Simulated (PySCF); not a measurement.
Isomers of [C6H7N2]- (charge -1), one GFN2-xTB conformer each. Single-point energies are computed at PBE0/pcSseg-1 (PySCF, gas phase, no added dispersion term), electronic only.

Question: Rank them by PBE0/pcSseg-1 energy, lowest first (kJ/mol).
A. `[CH2:1]=[CH:2][c:3]1[n-:4][cH:5][n:6][c:7]1[CH3:8]` (charge -1) with C1–C2–C3–N4 0°
B. `[CH2:1]=[CH:2][CH2:3][c:4]1[cH:5][n:6][n-:7][cH:8]1` (charge -1) with C1–C2–C3–C4 -112°, C2–C3–C4–C5 -92°
C. `[CH3:1][CH:2]([CH3:3])[C-:4]([C:5]#[N:6])[C:7]#[N:8]` (charge -1) with C1–C2–C4–C5 -61°
D. `[CH2:1]=[C:2]([CH3:3])[c:4]1[cH:5][n-:6][cH:7][n:8]1` (charge -1) with C1–C2–C4–C5 180°

Answer: A (0.0), D (3.8), C (21.4), B (127.6).

As drawn, the highest has an N–N linkage, which the lowest lacks. Neighbours under 21 kJ/mol apart (C=Cc1[n-]cnc1C and C=C(C)c1c[n-]cn1; C=C(C)c1c[n-]cn1 and CC(C)[C-](C#N)C#N) can change places with a better method, another conformer or zero-point energy. GFN2-xTB itself gives, in the same order: 0.0, 1.8, 113.4, 106.9. Both levels put the same isomer lowest; measured from each level's own lowest isomer, the values differ by up to 92.0 kJ/mol (CC(C)[C-](C#N)C#N: 113.4 against 21.4).

Question: As an exercise, what shares would exp(−E/RT) give at 500 K from these electronic energies alone (no entropy, no degeneracies)?

Answer: RT = 4.157 kJ/mol: C=Cc1[n-]cnc1C 71.1 %, C=C(C)c1c[n-]cn1 28.5 %, CC(C)[C-](C#N)C#N 0.4 %, C=CCc1cn[n-]c1 under 0.1 %.

Cost: 4 timed runs behind this (PBE0/pcSseg-1 NMR shielding; inputs of 15 atoms) took 20 to 51 s of wall time each, on one thread of Arm Neoverse V2 or Intel Xeon Platinum 8259CL (where recorded). Some hosts were shared with other jobs.
